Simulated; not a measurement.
Neutral plutonium, 94 electrons, occupied as [Rn] 5f6 7s2 (the NIST ground configuration).

All-electron calculation, Dirac Kohn-Sham, PBE, spin-unpolarised, spherical densities, finite nucleus; open shells fill j = l - 1/2 first; Fermi nuclear charge, rms radius 5.8948 fm. Program: a radial shooting solver on a logarithmic mesh with Libxc functionals.

Energy parts (hartree):
total: -29669.7810
kinetic: 36706.1007
electron-nucleus: -76921.9520
Hartree: 11044.2437
exchange-correlation: -498.1734

Orbitals (lengths in bohr, moments of r in powers of bohr; <r^-3> diverges for s and p1/2):
orbital  occ.  eigenvalue (hartree)   <1/r>      <r>  <r^-3>       <r^4>
1s1/2       2             -4478.569   127.3  0.01323       -   1.750e-07
2s1/2       2             -843.2804   32.34  0.05470       -  0.00002348
2p1/2       2             -814.7371   32.34  0.04413       -  0.00001330
2p3/2       4             -658.1550   23.36  0.05463   38220  0.00002605
3s1/2       2             -214.2783   11.75   0.1425       -   0.0008337
3p1/2       2             -201.0585   11.66   0.1336       -   0.0007027
3p3/2       4             -164.7779   9.287   0.1525    9569    0.001146
3d3/2       4             -143.6295   9.191   0.1313    1707   0.0007212
3d5/2       6             -136.3545   8.722   0.1369    1297   0.0008286
4s1/2       2             -55.20572   5.039   0.3092       -     0.01673
4p1/2       2             -49.16395   4.932   0.3070       -     0.01691
4p3/2       4             -39.60283   4.116   0.3440    2555     0.02630
4d3/2       4             -29.93154   3.938   0.3398   429.4     0.02725
4d5/2       6             -28.18439   3.774   0.3508   317.3     0.03075
4f5/2       6             -15.46132   3.515   0.3379   79.38     0.03159
4f7/2       8             -14.99754   3.453   0.3433   74.08     0.03349
5s1/2       2             -12.28496   2.250   0.6404       -      0.2948
5p1/2       2              -9.89419   2.139   0.6643       -      0.3504
5p3/2       4              -7.57556   1.834   0.7439   616.6      0.5513
5d3/2       4              -4.05960   1.611   0.8287   86.32      0.9212
5d5/2       6              -3.71509   1.548   0.8570   62.75       1.056
6s1/2       2              -1.77566  0.9381    1.423       -       7.422
6p1/2       2              -1.08909  0.8262    1.598       -       12.48
6p3/2       4              -0.72938  0.6931    1.861   89.77       23.67
7s1/2       2              -0.14079  0.3017    4.148       -       605.7
5f5/2       6              -0.07672  0.9688    1.432   6.678       22.74
5f7/2       0              -0.04033  0.9295    1.517   5.911       37.08

The highest occupied level is 5f5/2 at -2.088 eV. The density falls to 0.001 e/bohr^3 at r = 5.24 bohr. Summed over all electrons, <r^2> = 98.37 bohr^2, which gives a Langevin (diamagnetic) susceptibility term of -77.9 x 10^-6 cm^3/mol. The electron density at the nucleus is 7.245e+06 e/bohr^3.

The run behind this took 0.22 s (wall time) on one thread (processor not recorded).
